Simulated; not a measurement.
A set of 12 reactions (redistribution), with CCSD(T)/CBS values in kJ/mol:

```csv
reaction,ΔE
`C[SiH2]C(=O)O` + `[CH3][Al]([Cl])[GaH2]` → `C[SiH2][Al]([CH3])[Cl]` + `O=[C](O)[GaH2]`,23.8
`[SiH3]O[Si]1(Cl)CO1` + `[F][Ga]([Cl])[Cl]` → `F[Si]1(Cl)CO1` + `[SiH3][O][Ga]([Cl])[Cl]`,-8.6
`[GeH3][C]#[C][GeH3]` + `CO[Si](C)(O)F` → `CO[Si](C)(F)[GeH3]` + `OC#[C][GeH3]`,227.9
`[SiH3]N[SiH3]` + `CC[SiH2]I` → `[SiH3]C[SiH2]I` + `CN[SiH3]`,82.7
`[NH2][AlH][SiH](F)[SiH3]` + `[SiH3]O[SiH2]S` → `F[SiH]([SiH3])O[SiH3]` + `[NH2][AlH][SiH2]S`,-12.3
`C#[C][SnH2][CH3]` + `BCN[SiH3]` → `B[CH2][SnH2][CH3]` + `C#CN[SiH3]`,-30.0
`[SiH3]N[SiH3]` + `[NH2][Al]([NH2])[O][SiH3]` → `[SiH3]N[SiH2]O[SiH3]` + `[NH2][AlH][NH2]`,29.1
`C=C[Si](N)(N)Cl` + `[NH2][Al]([F])[F]` → `N[Si](N)(N)Cl` + `C=[CH][Al]([F])[F]`,25.8
`OC[SiH2]S` + `BO[SiH2]C` → `C[SiH2][SiH2]S` + `BOCO`,124.6
`OB[SiH2][AlH2]` + `[F][ZnH]` → `OBF` + `[AlH2][SiH2][ZnH]`,-115.2
`O[CH2][Al]([F])[Cl]` + `C[SiH2]SCF` → `[CH3][Al]([F])[CH2]O` + `FCS[SiH2]Cl`,71.4
`O=C[SiH](O)Cl` + `O[SiH](O)O[Si](O)(F)F` → `O[SiH](Cl)O[Si](O)(F)F` + `O=C[SiH](O)O`,7.3
```

Gas-phase electronic energies from the program, PBE0-D4/def2-TZVP geometries. CCSD(T)/CBS is the MP2 limit (def2-TZVPP, def2-QZVPP) plus CCSD(T) − MP2 in def2-TZVPP, frozen cores. This one scheme is used for every species. Functionals use def2-TZVPP. B3LYP here is the variant with VWN-RPA as its local correlation; programs differ in this. Elements past krypton have def2 core potentials. For Ga, Ge, I, Sn outer-core shells are correlated without core-valence functions, which leaves a few kJ/mol of doubt a bond. Scalar relativity is left out up to krypton. Each species was taken in one conformer, which may not be the lowest.

(1) Give the mean, mean absolute and largest difference (level minus CCSD(T)/CBS, kJ/mol) for: PBE-D4, r2SCAN-D4, PBE0-D4, ωB97X-V, PBE, B3LYP, HF/def2-TZVPP, MP2/def2-TZVPP, CCSD/def2-TZVPP, CCSD(T)/def2-TZVPP, HF/def2-QZVPP, HF/CBS(def2), MP2/CBS(def2), CCSD/CBS(def2). (Estimate.)

The largest T1 diagnostic in the set is 0.018, for `[F][ZnH]` (customary mark 0.02).

CCSD(T)/CBS is a level of theory with its own doubt, and the functionals carry their triple-zeta basis error, so these figures describe this set and don't rank the functionals.

Answers

(1) The calculation gave: 
| level | mean | mean absolute | largest |
| --- | --- | --- | --- |
| PBE-D4 | -9.6 | 10.8 | -47.0 |
| r2SCAN-D4 | -4.0 | 5.3 | -20.4 |
| PBE0-D4 | -7.3 | 8.2 | -33.7 |
| ωB97X-V | -2.3 | 4.0 | -17.3 |
| PBE | -9.3 | 10.6 | -45.9 |
| B3LYP | -2.7 | 4.8 | -18.6 |
| HF/def2-TZVPP | 4.4 | 8.4 | 20.6 |
| MP2/def2-TZVPP | 1.1 | 3.2 | 11.0 |
| CCSD/def2-TZVPP | 0.7 | 2.3 | 7.4 |
| CCSD(T)/def2-TZVPP | -0.5 | 2.0 | -5.4 |
| HF/def2-QZVPP | 5.3 | 8.4 | 20.8 |
| HF/CBS(def2) | 5.4 | 8.4 | 20.9 |
| MP2/CBS(def2) | 1.6 | 3.0 | 11.3 |
| CCSD/CBS(def2) | 1.1 | 1.4 | 3.7 |

Wall-clock times of runs on species here (3 to 15 atoms): PBE-D4/def2-TZVPP single point (47 runs), 0.8 to 14 s each on 2 to 4 threads, plus one NVIDIA H100 GPU for 5 of the runs; wB97X-V/def2-TZVPP single point (47 runs), 2 to 20 s each on 2 to 4 threads, plus one NVIDIA H100 GPU for 5 of the runs; CCSD(T)/def2-QZVPP single point (5 runs), 4.2 s to 8.8 min each on 2 to 4 threads, plus one NVIDIA H100 GPU for 3 of the runs; PBE0-D4/def2-TZVP vibrational analysis (34 runs), 9.5 s to 4.8 min each on 2 to 4 threads, plus one NVIDIA H100 GPU for 3 of the runs. They ran on various AMD EPYC, Arm Neoverse and Intel Xeon processors (where recorded). Some hosts and some GPUs were shared, and the program was a development build.
